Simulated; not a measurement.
A set of 12 reactions (group exchange), with CCSD(T)/CBS values in kJ/mol:

```
                                                                        reaction     ΔE
                                     `FC[Se][AlH2]` + BH₃ → `B[Se]CF` + `[AlH3]`   34.0
                              `[Cl][GeH2][SeH]` + CH₄ → `[CH3][GeH2][SeH]` + HCl   79.4
                         `S=C=[N][GeH3]` + `C=NCC` → `C=N[CH2][GeH3]` + `CN=C=S`   91.0
`[OH][Zr]([OH])([Cl])[Cl]` + `c1ccccc1` → `[OH][Zr]([OH])([Cl])[c]1ccccc1` + HCl  198.6
                       `C[SiH2]C(C)=S` + `N[AsH]O` → `C[SiH2][AsH]O` + `CC(N)=S`  -39.6
          `C=[C](C)[AlH2]` + `OC(S)O[SiH3]` → `[AlH2][CH](S)O[SiH3]` + `C=C(C)O`  -13.8
                       `O[SiH2][CH2][ZnH]` + `CSC` → `CS[CH2][ZnH]` + `C[SiH2]O`   26.4
                                   `OBC[SiH3]` + `OBCF` → `OB([SiH3])CF` + `CBO`   25.9
                  `C=C(C)B(C)F` + `N=[CH][AlH2]` → `C=C(C)[C](=N)[AlH2]` + `CBF`   26.8
               `C[SiH2]C1N=CO1` + `[OH][GeH3]` → `C[SiH2][GeH2][OH]` + `C1=NCO1`  -16.9
          `B[SiH](B)CF` + `C=C[SiH2][SiH3]` → `BC(=C)[SiH2][SiH3]` + `B[SiH2]CF`  -39.7
                                   `FC[SiH2]CBr` + `C=N` → `N=C[SiH2]CBr` + `CF`   -8.4
```

Isolated molecules relaxed with PBE0-D4/def2-TZVP; ΔE leaves out vibrations. CBS: MP2 limit from def2 TZ/QZ plus the TZ coupled-cluster correction, frozen cores. This one scheme is used for every species. DFT in def2-TZVPP. B3LYP here is the variant with VWN-RPA as its local correlation; programs differ in this. def2 core potentials past Kr. For As, Br, Ge, Se, Zr outer-core shells are correlated without core-valence functions, which leaves a few kJ/mol of doubt a bond. Scalar relativity is left out up to krypton. One conformer a species, not always the lowest. Close contacts that the SMILES don't draw, and that count in the energies: Al···F 2.01 Å in `FC[Se][AlH2]`; S···Al 2.50 Å in `[AlH2][CH](S)O[SiH3]`.

**Question.** Give the mean, mean absolute and largest difference (level minus CCSD(T)/CBS, kJ/mol) for: r2SCAN-D4, ωB97X-V, ωB97M-V, PBE, r2SCAN, PBE0, B3LYP, HF/def2-TZVPP, MP2/def2-TZVPP, CCSD/def2-TZVPP, CCSD(T)/def2-TZVPP, HF/def2-QZVPP, SCS-MP2/def2-QZVPP, CCSD/CBS(def2). (An estimate is asked.)

**Answer.** Computed: 
```tsv
level	mean	mean absolute	largest
r2SCAN-D4	-3.1	7.1	-20.3
ωB97X-V	0.2	3.1	-11.7
ωB97M-V	0.9	3.2	-7.5
PBE	-7.1	11.1	-23.1
r2SCAN	-2.7	7.5	-20.7
PBE0	-4.0	8.2	-24.1
B3LYP	-1.4	6.8	-15.1
HF/def2-TZVPP	8.0	11.3	29.9
MP2/def2-TZVPP	-0.1	3.4	-7.9
CCSD/def2-TZVPP	1.1	2.0	4.9
CCSD(T)/def2-TZVPP	-0.3	1.7	-5.3
HF/def2-QZVPP	8.4	11.5	30.9
SCS-MP2/def2-QZVPP	2.0	3.7	-7.0
CCSD/CBS(def2)	1.3	1.8	4.5
```

The largest T1 diagnostic in the set is 0.016, for `CC(N)=S` (customary mark 0.02).

CCSD(T)/CBS is a level of theory with its own doubt, and the functionals carry their triple-zeta basis error, so these figures describe this set and don't rank the functionals.

Wall-clock times of runs on species here (2 to 17 atoms): PBE0-D4/def2-TZVPP single point (47 runs), 0.2 to 11 s each on 2 to 4 threads, plus one NVIDIA H100 GPU for one of the runs; B97M-V/def2-TZVPP single point (37 runs), 0.7 to 28 s each on 2 to 4 threads, plus one NVIDIA H100 GPU for one of the runs; wB97M-V/def2-TZVPP single point (47 runs), 0.8 to 29 s each on 2 to 4 threads, plus one NVIDIA H100 GPU for one of the runs; CCSD(T)/def2-QZVPP single point (12 runs), 0.95 to 33 s each on 2 to 4 threads, plus one NVIDIA H100 GPU for 5 of the runs; PBE0-D4/def2-TZVP relaxation (47 runs), 0.65 s to 4 min each on 2 to 4 threads, plus one NVIDIA H100 GPU for 2 of the runs; PBE0-D4/def2-TZVP vibrational analysis (35 runs), 1.5 s to 9.8 min each on 2 to 4 threads. They ran on various AMD EPYC, Arm Neoverse and Intel Xeon processors (where recorded). Some hosts and some GPUs were shared, and the program was a development build.
